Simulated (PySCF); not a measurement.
# Peak assignment

Geometry:
| atom | x (Å) | y (Å) | z (Å) |
| --- | --- | --- | --- |
| C1 | 2.984 | -0.896 | 0.461 |
| C2 | 1.858 | -0.298 | 0.052 |
| C3 | 1.467 | 1.066 | 0.538 |
| C4 | 0.915 | -0.967 | -0.914 |
| C5 | -0.493 | -1.169 | -0.343 |
| B6 | -1.475 | 0.061 | -0.234 |
| C7 | -2.499 | 0.106 | 0.963 |
| C8 | -1.534 | 1.187 | -1.334 |
| H9 | 3.669 | -0.407 | 1.159 |
| H10 | 3.259 | -1.893 | 0.107 |
| H11 | 0.523 | 1.032 | 1.109 |
| H12 | 2.234 | 1.502 | 1.192 |
| H13 | 1.297 | 1.754 | -0.307 |
| H14 | 0.853 | -0.351 | -1.830 |
| H15 | 1.349 | -1.932 | -1.221 |
| H16 | -1.057 | -1.834 | -1.033 |
| H17 | -0.437 | -1.734 | 0.604 |
| H18 | -2.869 | -0.895 | 1.239 |
| H19 | -3.353 | 0.786 | 0.822 |
| H20 | -1.941 | 0.463 | 1.850 |
| H21 | -1.584 | 2.186 | -0.870 |
| H22 | -0.728 | 1.184 | -2.082 |
| H23 | -2.495 | 1.074 | -1.869 |

- GIAO PBE0/pcSseg-1 shieldings
- geometry from PBE0-D3(BJ)/def2-SVP
- code: PySCF
- averaged over atoms made equivalent by symmetry, fast rotation or ring inversion, isolated molecule, a single conformation, non-relativistic Hamiltonian

Shifts are taken against calculated references (same method and geometry level): ¹³C (184.41 ppm), ¹H (31.27 ppm) vs TMS.

Problem. Assign these signals to the numbered atoms. ¹³C{¹H} NMR (computed): δ 156.5 (C), 118.2 (CH2), 38.4 (CH2), 34.2 (CH2), 24.1 (CH3), 14.1 (CH3).

Solution. 
156.5 → C2, fully substituted alkene carbon: as expected for a trigonal carbon in a double bond
118.2 → C1, terminal =CH2 carbon: an sp2 carbon of a C=C bond
38.4 → C4, allylic sp3 CH2: a saturated carbon with 2 carbon neighbours and no heteroatom attached
34.2 → C5, sp3 CH2 bonded to B
24.1 → C3, allylic methyl carbon: saturated and bonded to C and H only
14.1 → C7/C8, methyl carbon bonded to B

Problem. Assign these signals to the numbered atoms. ¹H NMR (500 MHz, computed): δ 5.04 (m, 1H), 4.90 (m, 1H), 2.49 (t, 2H), 1.31 (s, 3H), 1.09 (t, 2H), 0.90 (s, 6H).

Solution. 
5.04 → H10, hydrogen on a terminal =CH2 carbon: attached to an sp2 carbon and in the plane of the double bond
4.90 → H9, hydrogen on a terminal =CH2 carbon
2.49 → H14/H15, hydrogen on an allylic sp3 CH2: allylic position
1.31 → H11/H12/H13, hydrogen on an allylic methyl carbon
1.09 → H16/H17, hydrogen on an sp3 CH2 bonded to B
0.90 → H18/H19/H20/H21/H22/H23, hydrogen on a methyl carbon bonded to B

A carbon bonded to boron is broadened by the quadrupolar boron nucleus and is often missing from a measured spectrum. Shifts are as computed. Against solution values, carbons near 30 ppm lie about +2 ppm off and those near 130 ppm about +5 ppm. Of 1309 compounds with measured shifts, 239 miss one by over three times the rms of a fit or turn the order of signals round; such compounds aren't used in these exercises. No couplings were computed; multiplicities are counted from neighbouring protons, with m where these are inequivalent, close in shift, in a saturated or five-membered ring or joined by F or P, and br s for small geminal =CH2 splittings.

Cost: the PBE0/pcSseg-1 NMR shielding run behind this (23 atoms in its input) needed 2.5 min of wall time on one thread of Intel Xeon at 2.5 GHz, with a peak memory of 0.99 GiB. The host was shared with other jobs.
